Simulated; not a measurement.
Ideal-gas functions of AlAsClH5Si (`[AlH2][SiH](Cl)[AsH2]`) at 800 K and 1 bar, from a frequency run at PBE0-D4/def2-TZVP.

Molar mass 170.48 g/mol, point group C1 (symmetry number 1), electronic degeneracy 1, moments of inertia 249.877, 430.315, 639.773 u Å². Harmonic wavenumbers (cm⁻¹, unscaled): 44, 71, 111, 127, 147, 305, 381, 429, 502, 523, 572, 597, 718, 776, 778, 984, 1915, 1935, 2190, 2211, 2223.

Use S(trans) = R[1.5 ln M + 2.5 ln T − 1.1517]; rotational temperatures θ = 24.2544 K / I; S(rot) = R[ln(√π/σ · √(T³/θAθBθC)) + 1.5]; for each mode x = 1.438777 ν̃/T, S = R[x/(eˣ − 1) − ln(1 − e⁻ˣ)] and H = RT x/(eˣ − 1); 1 cm⁻¹ = 0.0119627 kJ/mol; R = 8.31446 J/(mol·K).

By hand: the entropy, in J/(mol·K).

Translation 193.5. Rotation: θ = 0.0971, 0.0564, 0.0379 K, giving 135.9. Vibration, mode by mode: 29.41, 25.43, 21.73, 20.61, 19.40, 13.41, 11.62, 10.67, 9.44, 9.12, 8.44, 8.11, 6.74, 6.19, 6.17, 4.58, 1.21, 1.18, 0.81, 0.79, 0.78, in all 215.8. Electronic 0.0. Sum 545.2 J/(mol·K).

By hand: H − E and G − E in kJ/mol, counted from the electronic energy.

Zero-point energy ½ × 17539 × 0.0119627 = 104.9; thermal vibration 74.8; translation, rotation and pV give 4 RT = 26.6. H − E = 206.3 kJ/mol, and G − E = 206.3 − 800 × 545.2/1000 = -229.9 kJ/mol.

Vibration gives 40 % of the entropy, 116.6 J/(mol·K) of it from the modes under 150 cm⁻¹: soft modes count most, and the harmonic formula is weakest for them. The sum counts one conformer and one mirror image; others add a mixing term.

Wall-clock times of runs on this molecule (9 atoms): PBE0-D4/def2-TZVP relaxation, 58 s; PBE0-D4/def2-TZVP vibrational analysis, 2.2 min. They ran on 4 threads of AMD EPYC 7B13. The hosts were shared with other jobs. The program was a development build.
